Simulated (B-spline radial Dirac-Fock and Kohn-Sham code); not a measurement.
**How the binding energies of Fm²⁹⁺ add up**

System: fermium as Fm²⁹⁺, configuration [Xe] 4f14 5d3; nuclear rms radius 5.8852 fm (A = 257).

Method: multi-electron Dirac-Fock with separately optimised hole states, Breit and Lamb-shift corrections added in first order. Computed with a B-spline atomic structure program. Correlation energy is missing from these numbers. Energies are counted from the vacuum level.

All terms are in eV, carry their sign (relaxation lowers the binding energy) and add up to the binding energy; ⟨r⟩ is the mean radius of the orbital in the initial state.

```csv
subshell,−ε (Koopmans),relaxation,Gaunt,retardation,QED,binding energy,⟨r⟩ (bohr)
1s,143861.3,-98.41,-715.79,69.94,-346.17,142770.9,0.012
2s,28633.7,-53.11,-91.66,7.42,-60.64,28435.8,0.049
2p1/2,27699.3,-59.59,-152.72,13.36,-7.47,27492.8,0.040
2p3/2,21846.9,-51.65,-92.09,23.00,-8.51,21717.6,0.051
3s,8112.5,-25.21,-19.25,1.66,-14.21,8055.5,0.129
3p1/2,7685.3,-26.99,-31.46,2.22,-2.19,7626.9,0.121
3p3/2,6292.7,-22.85,-18.54,4.86,-2.38,6253.7,0.141
3d3/2,5634.2,-26.69,-14.13,1.46,0.91,5595.7,0.121
3d5/2,5368.3,-25.38,-10.11,1.59,0.28,5334.7,0.127
4s,2789.4,-7.39,-5.02,0.47,-3.93,2773.5,0.278
4p1/2,2589.9,-7.65,-8.11,0.57,-0.52,2574.2,0.275
4p3/2,2203.1,-5.88,-4.45,1.28,-0.60,2193.5,0.311
4d3/2,1889.2,-6.38,-2.87,0.28,0.28,1880.5,0.305
4d5/2,1819.6,-5.89,-1.86,0.32,0.12,1812.3,0.315
4f5/2,1409.3,-6.93,-0.52,-0.04,0.28,?,0.296
4f7/2,1390.0,-6.66,-0.05,-0.03,0.21,1383.5,0.301
5s,1212.2,-1.05,-1.56,0.15,-1.18,1208.5,0.544
5p1/2,1120.5,-1.07,-2.37,0.17,-0.14,1117.0,0.554
5p3/2,1004.3,-0.78,-1.32,0.40,-0.17,1002.5,0.613
5d,861.6,-0.67,-0.61,0.10,0.06,860.5,0.654
```

Q: Which binding energy belongs in the row of 4f5/2?

A: 1402.1 eV, the sum of the terms in that row (to rounding).

For the deepest level, K (1s), the Breit terms make up -0.452 % of the binding energy, QED -0.242 % and orbital relaxation -0.069 %.

Spin-orbit splittings: 2p 5775.2 eV, 3p 1373.1 eV, 3d 261.0 eV, 4p 380.7 eV, 4d 68.20 eV, 4f 18.61 eV, 5p 114.6 eV.

Going to the tabulated ground configuration of the next ion removes an electron from O4,5 (5d), computed at 860.5 eV. NIST lists 871 ± 4 eV as the ionisation energy of this species (theoretical), +10.51 eV from the computed value. Where a p, d or f shell is open in either ion the computed value averages over both j values and all terms, while the table refers to the lowest levels; that difference holds spin-orbit splitting (largest in heavy or highly charged ions), term energies where several electrons share open shells, and correlation, and it can reach 10 % or more.
